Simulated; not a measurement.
Cu4+, configuration [Ne] 3s1 3p6 3d8 (not the ground configuration).

All-electron calculation, Dirac Kohn-Sham, exchange-only PBE, spin-unpolarised, spherical densities, finite nucleus; open shells are shared between the two j in proportion to 2j + 1; Fermi nuclear charge, rms radius 3.8823 fm. Program: a radial shooting solver on a logarithmic mesh with Libxc functionals.

Energy parts (Ry):
| part | energy |
|---|---|
| total | -3289.68483 |
| kinetic | 3348.88037 |
| electron-nucleus | -7806.20792 |
| Hartree | 1295.65037 |
| exchange | -128.00766 |

Orbitals (lengths in bohr, moments of r in powers of bohr; <r^-3> diverges for s and p1/2; r(90%) holds 90 % of the orbital's charge):
| orbital | occ. | eigenvalue (Ry) | <r^4> | r(90%) | <r> | <r^-3> |
|---|---|---|---|---|---|---|
| 1s1/2 | 2 | -655.9899 | 0.00003436 | 0.0931 | 0.05213 | - |
| 2s1/2 | 2 | -83.42422 | 0.007394 | 0.364 | 0.2349 | - |
| 2p1/2 | 2 | -73.76775 | 0.005316 | 0.334 | 0.2040 | - |
| 2p3/2 | 4 | -72.25881 | 0.005610 | 0.339 | 0.2074 | 686.0 |
| 3s1/2 | 1 | -13.48163 | 0.5047 | 1.04 | 0.6983 | - |
| 3p1/2 | 2 | -10.45012 | 0.6280 | 1.10 | 0.7185 | - |
| 3p3/2 | 4 | -10.24856 | 0.6604 | 1.12 | 0.7278 | 92.34 |
| 3d3/2 | 3.2 | -5.20488 | 1.414 | 1.34 | 0.8020 | 10.06 |
| 3d5/2 | 4.8 | -5.17830 | 1.439 | 1.34 | 0.8057 | 9.844 |

The highest occupied level is 3d5/2 at -70.454 eV. The density falls to 0.001 e/bohr^3 at r = 2.47 bohr.

Cost: the calculation behind this took 0.07 s on one thread (processor not recorded).
